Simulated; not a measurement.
Species: Db I. Configuration: [Rn] 5f14 6d3 7s2.

All-electron calculation, scalar-relativistic Kohn-Sham, PBEsol, spin-unpolarised, spherical densities, finite nucleus; Fermi nuclear charge, rms radius 5.96 fm (estimated from 0.836 A^(1/3) + 0.57 fm). Program: a radial shooting solver on a logarithmic mesh with Libxc functionals.

Energy parts (hartree):
| part | energy |
|---|---|
| total | -39439.3195 |
| kinetic | 49631.5747 |
| electron-nucleus | -102826.7623 |
| Hartree | 14350.3779 |
| exchange-correlation | -594.5098 |

Orbitals (lengths in bohr, moments of r in powers of bohr):
| orbital | occ. | eigenvalue (hartree) | <r^4> |
|---|---|---|---|
| 1s | 2 | -5937.906 | 9.324e-08 |
| 2s | 2 | -1171.918 | 0.00001186 |
| 2p | 6 | -918.7191 | 0.00001276 |
| 3s | 2 | -308.0214 | 0.0004183 |
| 3p | 6 | -239.7212 | 0.0005658 |
| 3d | 10 | -192.3173 | 0.0004479 |
| 4s | 2 | -84.44088 | 0.007952 |
| 4p | 6 | -62.26597 | 0.01205 |
| 4d | 10 | -44.20350 | 0.01470 |
| 4f | 14 | -26.53559 | 0.01414 |
| 5s | 2 | -20.23802 | 0.1227 |
| 5p | 6 | -13.00424 | 0.2152 |
| 5d | 10 | -6.65559 | 0.3973 |
| 6s | 2 | -3.08102 | 2.712 |
| 6p | 6 | -1.35750 | 7.659 |
| 5f | 14 | -0.86202 | 1.821 |
| 7s | 2 | -0.23530 | 193.2 |
| 6d | 3 | -0.10873 | 134.9 |

The highest occupied level is 6d at -2.959 eV. The electron density at the nucleus is 2.133e+07 e/bohr^3 (large components only). Summed over all electrons, <r^2> = 87.09 bohr^2, which gives a Langevin (diamagnetic) susceptibility term of -69 x 10^-6 cm^3/mol. For comparison, the ionisation energy in NIST's Atomic Spectra Database is 6.8 eV (theoretical). In exact Kohn-Sham theory the highest level is minus the ionisation energy, but local and semilocal functionals leave it too shallow, through self-interaction and a potential that decays too fast; potentials with the right tail come closer.

Beside tabulated values, note that spin-unpolarised runs miss the spin-polarisation part of the exchange energy of open shells, and scalar-relativistic runs lack spin-orbit coupling.

Run time: the run behind this needed 0.19 s on one thread (processor not recorded).
